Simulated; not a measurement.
Problem. Fl, 114 electrons, occupied as [Rn] 5f14 6d10 7s2 7p1.75 7d0.25 (fractional occupations, a model configuration). Method: Dirac Kohn-Sham, PBE, spin-unpolarised, spherical densities, point nucleus; open shells are shared between the two j in proportion to 2j + 1; computed with a radial shooting solver on a logarithmic mesh with Libxc functionals.

Spin-orbit splittings of the eigenvalues, e(l+1/2) - e(l-1/2), with zeta = 2 splitting/(2l+1) and mean radii in bohr:

| shell | occ. | splitting (eV) | zeta (eV) | <r> j=l-1/2 | <r> j=l+1/2 |
|---|---|---|---|---|---|
| 2p | 6 | 12110 | 8072 | 0.02983 | 0.04370 |
| 3p | 6 | 2940 | 1960 | 0.09506 | 0.1198 |
| 3d | 10 | 485.4 | 194.2 | 0.1020 | 0.1086 |
| 4p | 6 | 842.6 | 561.7 | 0.2167 | 0.2616 |
| 4d | 10 | 131.9 | 52.77 | 0.2528 | 0.2644 |
| 4f | 14 | 39.03 | 11.15 | 0.2435 | 0.2489 |
| 5p | 6 | 244.2 | 162.8 | 0.4432 | 0.5304 |
| 5d | 10 | 33.76 | 13.50 | 0.5586 | 0.5839 |
| 5f | 14 | 7.357 | 2.102 | 0.6670 | 0.6828 |
| 6p | 6 | 53.02 | 35.35 | 0.9388 | 1.168 |
| 6d | 10 | 4.307 | 1.723 | 1.487 | 1.600 |
| 7p | 1.75 | ? | ? | 2.664 | 3.841 |
| 7d | 0.25 | 0.002634 | 0.001054 | 19.45 | 19.69 |

Estimate the 7p splitting.

Solution. 4.354 eV (zeta = 2.902 eV).

The run behind this took 0.65 s of wall time on one thread of Intel Xeon Platinum 8488C. The host was shared with other jobs, which can slow a run.
